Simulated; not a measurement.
Reactions of BFH6Si2, SMILES `FB[SiH2][SiH3]`.

Calculated with an electronic-structure code (gas phase, PBE0-D4/def2-TZVP geometries, no zero-point term in ΔE). CCSD(T)/CBS is the MP2 limit (def2-TZVPP, def2-QZVPP) plus CCSD(T) − MP2 in def2-TZVPP, frozen cores. This one scheme is used for every species, atoms too. DFT in def2-TZVPP. No spin–orbit coupling; open shells (•) take unrestricted orbitals. Spin–orbit coupling would lower the free atoms: a little for B, F, Si. def2 core potentials past Kr. For In, Se outer-core shells are correlated without core-valence functions, so the limit isn't a true one: a few kJ/mol of doubt a bond, and 10 to 20 or more in all where bonds break to atoms. Scalar relativity is left out up to krypton. Each species was taken in one conformer, which may not be the lowest.

| reaction | r2SCAN-D4 (eV) | CCSD/CBS(def2) (eV) | B2PLYP (eV) | HF/CBS(def2) (eV) |
| --- | --- | --- | --- | --- |
| `FB[SiH2][SiH3]` + HCl → `FB[SiH2]Cl` + SiH₄ | -0.82 | -0.89 | -0.92 | -1.11 |
| `FB[SiH2][SiH3]` + `O[SiH2]F` → `F[SiH2]O[SiH2][SiH3]` + `BF` | -1.11 | -1.24 | -1.22 | -1.49 |
| `FB[SiH2][SiH3]` + `FBF` → `FB(F)[SiH3]` + `FB[SiH3]` | 0.37 | 0.34 | 0.33 | 0.29 |
| `FB[SiH2][SiH3]` + `[SiH3][SiH3]` → `[SiH3][SiH2][SiH3]` + `FB[SiH3]` | 0.02 | 0.00 | 0.02 | 0.00 |
| `FB[SiH2][SiH3]` + H₂ → `B[SiH2][SiH3]` + H–F | 1.30 | 1.15 | 1.26 | 1.17 |
| `FB[SiH2][SiH3]` + `C#C[SeH]` → `C#C[Se]BF` + `[SiH3][SiH3]` | -0.99 | -0.98 | -1.00 | -0.98 |
| `FB[SiH2][SiH3]` + `[AlH2][SH]` → `[AlH2][S][SiH3]` + `FB[SiH3]` | -0.48 | -0.55 | -0.54 | -0.64 |
| `FB[SiH2][SiH3]` + CH₃NH₂ → `NC[SiH2]BF` + SiH₄ | 0.31 | 0.23 | 0.23 | 0.18 |
| `FB[SiH2][SiH3]` + `[SiH3][O][InH2]` → `FB[O][InH2]` + `[SiH3][SiH2][SiH3]` | -1.11 | -1.00 | -1.00 | -0.86 |
| `FB[SiH2][SiH3]` → B• + F• + 6 H• + 2 Si• | 33.14 | 32.66 | 32.63 | 25.64 |

(1) Give the CCSD(T)/CBS values in the same order. (An estimate is asked.)

Largest T1 diagnostic: 0.016, for `FB[O][InH2]`.

## Answers

(1) Computed: -0.87, -1.21, 0.35, 0.00, 1.18, -0.99, -0.54, 0.24, -1.03, 32.98 eV.

Wall-clock times of runs on species here (2 to 12 atoms): PBE0-D4/def2-TZVPP single point (23 runs), 0.05 to 5.5 s each on 2 to 4 threads; CCSD(T)/def2-QZVPP single point (7 runs), 0.15 to 59 s each on 2 threads; MP2/def2-QZVPP single point (16 runs), 4.9 to 40 s each on 2 to 4 threads; PBE0-D4/def2-TZVP vibrational analysis (21 runs), 0.15 s to 3.1 min each on 2 to 4 threads. They ran on various AMD EPYC, Arm Neoverse and Intel Xeon processors (where recorded). Some hosts were shared with other jobs. The program was a development build.
